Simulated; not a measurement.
The numbers below are computed, except where a source is named.
All-electron atom: Hf1.5+ in [Xe] 4f14 6s2 5d(up 0.5, down 0) (fractional occupations, a model configuration). Level of theory: scalar-relativistic Kohn-Sham, PBE, spin-polarised, spherical densities, point nucleus (a radial shooting solver on a logarithmic mesh with Libxc functionals).

Unscreened Slater integrals over Kohn-Sham orbitals (hartree). They are taken over the spin-up orbitals.

integral,value
"F0(5d,5d)",0.44107
"F2(5d,5d)",0.22560
"F4(5d,5d)",0.14725
"F0(5d,6s)",0.34471
"G2(5d,6s)",0.10632
"F0(5d,4f)",0.57438
"F2(5d,4f)",0.12920
"F4(5d,4f)",0.060836
"G1(5d,4f)",0.056582
"G3(5d,4f)",0.046081
"G5(5d,4f)",0.035115
"F0(5d,5p)",0.52159
"F2(5d,5p)",0.24377
"G1(5d,5p)",0.28200
"G3(5d,5p)",0.17280
"F0(6s,6s)",0.30268
"F0(6s,4f)",0.39501
"G3(6s,4f)",0.013823
"F0(6s,5p)",0.37306
"G1(6s,5p)",0.031400
"F0(4f,4f)",1.3796
"F2(4f,4f)",0.65369
"F4(4f,4f)",0.40975
"F6(4f,4f)",0.29468
"F0(4f,5p)",0.82428
"F2(4f,5p)",0.26949
"G2(4f,5p)",0.13101
"G4(4f,5p)",0.10252
"F0(5p,5p)",0.67862
"F2(5p,5p)",0.36545

Derived for the open shells (J is the average intra-shell exchange parameter used in DFT+U). 5d: Racah B = F2/49 - 5 F4/441 = 0.002934 hartree, C = 35 F4/441 = 0.01169 hartree, C/B = 3.98, F4/F2 = 0.653, J = (F2 + F4)/14 = 0.02663 hartree.

Timing: the calculation behind this took 0.3 s (wall time) on one thread (processor not recorded).
